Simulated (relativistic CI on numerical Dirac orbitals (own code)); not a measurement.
**Sensitivity of the levels of Lv⁴⁺ to α and to the nuclear radius**

Computed by Dirac-Coulomb-Breit CI, KLI orbitals optimised for each configuration, valence Slater integrals scaled by 0.85, P86 correlation energy added to each configuration, derivatives by finite differences, QED left out (own radial code, finite nucleus).

Configurations in the expansion (outside the closed core [Rn] 5f14): 6d¹⁰7s², 6d¹⁰7s7p, 6d¹⁰7s7d, 6d⁹7s²7p, 6d⁹7s²6f, 6d¹⁰7s7f, 6d¹⁰7p², 6d⁹7p³, 6d⁹6f7p². Double excitations out of closed p, d and f shells are left out; levels of such configurations are missing from the list, as are those of other unlisted configurations, and high levels can miss mixing partners.

With x = (α/α₀)² − 1 an excitation energy changes as ω = ω₀ + qx; K = 2q/ω₀ is the relative enhancement. Terms are leading LS components, so labels can repeat. The field-shift factor is F = δν/δ⟨r²⟩ for the transition from the lowest level.

Lowest level 6d¹⁰7s² ¹S0.

```csv
Level,ω₀ (cm⁻¹),q (cm⁻¹),F (GHz/fm²)
6d¹⁰7s7p ³P°0,83479,62200,-1950
6d¹⁰7s7p ³P°1,91913,64790,-1940
6d⁹7s²7p ³P°2,134516,-247100,711
6d⁹7s²7p ³F°3,138596,-258000,792
6d¹⁰7s7p ³P°2,171837,203300,-2260
6d⁹7s²7p ³F°2,178088,-198100,774
6d¹⁰7s7p ¹P°1,180548,92640,-1420
6d⁹7s²7p ³D°1,191096,-68350,-80.3
6d¹⁰7p² ³P0,213759,141600,-3920
6d⁹7s²7p ³F°4,222583,-72170,255
6d⁹7s²7p ¹D°2,225904,-69950,234
6d⁹7s²7p ¹P°1,228783,-63970,212
6d⁹7s²7p ³D°3,229149,-71620,256
```

At this charge configurations can still be misplaced by up to about 7 % of their energy. Levels and lines within the n = 5 or 6 shells can be off by up to 10 % or somewhat more, and those that change n by about 2 %, since core polarisation is missing.

Which transition from the lowest level has the largest |K|?

6d⁹7s²7p ³F°3 at 138596 cm⁻¹, K = -3.72.
